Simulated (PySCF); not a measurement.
Isomers of [C7H14P]+.

All values: PBE0/pcSseg-1 (PySCF) at GFN2-xTB geometries, gas phase, one conformer each.

Question: Rank by HOMO energy, lowest first.
A. `[CH3:1][C@@H:2]1[CH2:3][P@H+:4]1[CH:5]1[CH2:6][CH2:7][CH2:8]1` (charge +1) with C3–P4–C5–C6 177°, C1–C2–C3–P4 -111°, C2–C3–P4–C5 -118°, P4–C5–C6–C7 131°, C5–C6–C7–C8 -13°
B. `[CH2:1]=[CH:2][PH+:3]([CH:4]=[CH2:5])[CH2:6][CH2:7][CH3:8]` (charge +1) with C1–C2–P3–C4 -121°, C2–P3–C4–C5 113°, C2–P3–C6–C7 172°, P3–C6–C7–C8 56°
C. `[CH3:1][CH2:2][C@@H:3]([CH3:4])[P+:5]1([CH3:6])[CH:7]=[CH:8]1` (charge +1) with C1–C2–C3–C4 -178°, C2–C3–P5–C6 107°
D. `[CH2:1]=[CH:2][C@@H:3]1[CH2:4][CH2:5][C@H:6]([CH3:7])[PH2+:8]1` (charge +1) with C1–C2–C3–C4 -121°, C2–C3–C4–C5 -83°, C3–C4–C5–C6 -50°, C4–C5–C6–C7 162°, C5–C6–P8–C3 -16°
E. `[CH2:1]=[CH:2][P+:3]([CH3:4])([CH:5]=[CH2:6])[CH2:7][CH3:8]` (charge +1) with C1–C2–P3–C4 177°, C2–P3–C5–C6 118°, C2–P3–C7–C8 180°
F. `[CH3:1][CH2:2][P@@H+:3]1[CH2:4][CH:5]=[C:6]([CH3:7])[CH2:8]1` (charge +1) with C1–C2–P3–C4 179°, C2–P3–C4–C5 -108°, P3–C4–C5–C6 -9°, C5–C6–C8–P3 9°, C2–P3–C8–C6 108°

Answer: C (-13.20 eV), A (-12.83 eV), B (-12.70 eV), E (-12.52 eV), D (-11.70 eV), F (-11.39 eV).

Question: Rank by the lowest IAO charge on any atom, lowest value first.
A. `[CH2:1]=[CH:2][PH+:3]([CH:4]=[CH2:5])[CH2:6][CH2:7][CH3:8]` (charge +1) with C1–C2–P3–C4 -121°, C2–P3–C4–C5 113°, C2–P3–C6–C7 172°, P3–C6–C7–C8 56°
B. `[CH2:1]=[CH:2][P@+:3]1([CH3:4])[CH2:5][C@@H:6]([CH3:7])[CH2:8]1` (charge +1) with C1–C2–P3–C4 -172°, C2–P3–C5–C6 -106°, P3–C5–C6–C7 -130°, C5–C6–C8–P3 9°, C2–P3–C8–C6 106°
C. `[CH3:1][CH2:2][P@@H+:3]1[CH2:4][CH:5]=[C:6]([CH3:7])[CH2:8]1` (charge +1) with C1–C2–P3–C4 179°, C2–P3–C4–C5 -108°, P3–C4–C5–C6 -9°, C5–C6–C8–P3 9°, C2–P3–C8–C6 108°
D. `[CH3:1][C@@H:2]1[CH2:3][P@H+:4]1[CH:5]1[CH2:6][CH2:7][CH2:8]1` (charge +1) with C3–P4–C5–C6 177°, C1–C2–C3–P4 -111°, C2–C3–P4–C5 -118°, P4–C5–C6–C7 131°, C5–C6–C7–C8 -13°

Answer: B (-0.638 e), C (-0.476 e), A (-0.461 e), D (-0.440 e).

All values together:

```csv
SMILES,HOMO (eV),LUMO (eV),lowest IAO charge (e),highest IAO charge (e),lowest Hirshfeld charge (e),highest Hirshfeld charge (e)
C=C[PH+](C=C)CCC,-12.70,-5.59,-0.461 (C),+1.069 (P),-0.110 (C),+0.462 (P)
CC[C@@H](C)[P+]1(C)C=C1,-13.20,-5.54,-0.634 (C),+1.078 (P),-0.116 (C),+0.444 (P)
C[C@@H]1C[P@H+]1C1CCC1,-12.83,-5.12,-0.440 (C),+0.872 (P),-0.093 (C),+0.416 (P)
C=C[P@+]1(C)C[C@@H](C)C1,-12.75,-5.69,-0.638 (C),+1.177 (P),-0.120 (C),+0.480 (P)
C/C=C\[P@H+](C)C1CC1,-12.27,-5.15,-0.641 (C),+1.087 (P),-0.123 (C),+0.463 (P)
C=C[C@@H]1CC[C@H](C)[PH2+]1,-11.70,-4.66,-0.425 (C),+0.861 (P),-0.101 (C),+0.464 (P)
CC[P@@H+]1CC=C(C)C1,-11.39,-4.06,-0.476 (C),+1.045 (P),-0.102 (C),+0.482 (P)
C=CC[P@H+](C)C(=C)C,-11.73,-5.03,-0.640 (C),+1.060 (P),-0.123 (C),+0.466 (P)
CCC[P@@H+]1C=C1CC,-13.05,-5.34,-0.452 (C),+0.915 (P),-0.108 (C),+0.413 (P)
C=C[P@@H+]1C[C@@H](C)[C@H]1C,-12.81,-5.80,-0.458 (C),+1.009 (P),-0.106 (C),+0.455 (P)
CCCC[P@@H+]1C=C1C,-12.92,-5.39,-0.450 (C),+0.914 (P),-0.105 (C),+0.413 (P)
C=C[P+](C)(C=C)CC,-12.52,-5.42,-0.640 (C),+1.203 (P),-0.122 (C),+0.473 (P)
```

Conformers: `[CH2:1]=[CH:2][PH+:3]([CH:4]=[CH2:5])[CH2:6][CH2:7][CH3:8]` (charge +1) with C1–C2–P3–C4 -121°, C2–P3–C4–C5 113°, C2–P3–C6–C7 172°, P3–C6–C7–C8 56°; `[CH3:1][CH2:2][C@@H:3]([CH3:4])[P+:5]1([CH3:6])[CH:7]=[CH:8]1` (charge +1) with C1–C2–C3–C4 -178°, C2–C3–P5–C6 107°; `[CH3:1][C@@H:2]1[CH2:3][P@H+:4]1[CH:5]1[CH2:6][CH2:7][CH2:8]1` (charge +1) with C3–P4–C5–C6 177°, C1–C2–C3–P4 -111°, C2–C3–P4–C5 -118°, P4–C5–C6–C7 131°, C5–C6–C7–C8 -13°; `[CH2:1]=[CH:2][P@+:3]1([CH3:4])[CH2:5][C@@H:6]([CH3:7])[CH2:8]1` (charge +1) with C1–C2–P3–C4 -172°, C2–P3–C5–C6 -106°, P3–C5–C6–C7 -130°, C5–C6–C8–P3 9°, C2–P3–C8–C6 106°; `[CH3:1]/[CH:2]=[CH:3]\[P@H+:4]([CH3:5])[CH:6]1[CH2:7][CH2:8]1` (charge +1) with C2–C3–P4–C5 -79°, C3–P4–C6–C7 -82°; `[CH2:1]=[CH:2][C@@H:3]1[CH2:4][CH2:5][C@H:6]([CH3:7])[PH2+:8]1` (charge +1) with C1–C2–C3–C4 -121°, C2–C3–C4–C5 -83°, C3–C4–C5–C6 -50°, C4–C5–C6–C7 162°, C5–C6–P8–C3 -16°; `[CH3:1][CH2:2][P@@H+:3]1[CH2:4][CH:5]=[C:6]([CH3:7])[CH2:8]1` (charge +1) with C1–C2–P3–C4 179°, C2–P3–C4–C5 -108°, P3–C4–C5–C6 -9°, C5–C6–C8–P3 9°, C2–P3–C8–C6 108°; `[CH2:1]=[CH:2][CH2:3][P@H+:4]([CH3:5])[C:6](=[CH2:7])[CH3:8]` (charge +1) with C1–C2–C3–P4 114°, C2–C3–P4–C5 -62°, C3–P4–C6–C7 -128°; `[CH3:1][CH2:2][CH2:3][P@@H+:4]1[CH:5]=[C:6]1[CH2:7][CH3:8]` (charge +1) with C1–C2–C3–P4 -57°, C2–C3–P4–C5 169°, C5–C6–C7–C8 1°; `[CH2:1]=[CH:2][P@@H+:3]1[CH2:4][C@@H:5]([CH3:6])[C@H:7]1[CH3:8]` (charge +1) with C1–C2–P3–C4 -137°, C2–P3–C4–C5 -137°, P3–C4–C5–C6 -99°, C4–C5–C7–C8 -143°, C2–P3–C7–C5 136°; `[CH3:1][CH2:2][CH2:3][CH2:4][P@@H+:5]1[CH:6]=[C:7]1[CH3:8]` (charge +1) with C1–C2–C3–C4 176°, C2–C3–C4–P5 -58°, C3–C4–P5–C6 173°; `[CH2:1]=[CH:2][P+:3]([CH3:4])([CH:5]=[CH2:6])[CH2:7][CH3:8]` (charge +1) with C1–C2–P3–C4 177°, C2–P3–C5–C6 118°, C2–P3–C7–C8 180°.

Time and hardware: 12 timed runs behind this (PBE0/pcSseg-1 NMR shielding; inputs of 22 atoms) took 35 s to 2.4 min of wall time each (median 46 s), on one thread of various Arm Neoverse and Intel Xeon processors (where recorded). Some hosts were shared, so the times are rough.
